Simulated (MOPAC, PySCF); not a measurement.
C3H3NO, SMILES `CC(=O)C#N`, neutral singlet in the gas phase. 

Cartesian coordinates (Å):
```xyz
8

C     -0.9509    -0.1258    -0.1871
C      0.3608     0.5814    -0.0243
O      0.5472     1.7571    -0.1935
C      1.4886    -0.2894     0.3800
N      2.3502    -0.9841     0.6940
H     -0.8533    -0.9139    -0.9379
H     -1.7167     0.5869    -0.4832
H     -1.2259    -0.6122     0.7520
```
Charge 0, multiplicity 1.

All levels are single points at this geometry (B3LYP-D3(BJ)/def2-TZVP); Pople sets use spherical d functions. Orbital energies aren't observables, and empty levels follow the basis.

HF/3-21G in PySCF gives HOMO (eV) = -12.88.

Question: Estimate the HOMO (eV) from each of these levels: TPSSh-D3(BJ)/def2-TZVP in PySCF; B3LYP/6-311+G** in PySCF; BP86/6-31G* in PySCF; PBE/6-31G* in PySCF; PM7 in MOPAC.

Answer: 
| level | HOMO (eV) |
|---|---|
| TPSSh-D3(BJ)/def2-TZVP in PySCF | -7.86 |
| B3LYP/6-311+G** in PySCF | -8.61 |
| BP86/6-31G* in PySCF | -6.83 |
| PBE/6-31G* in PySCF | -6.69 |
| PM7 in MOPAC | -11.38 |
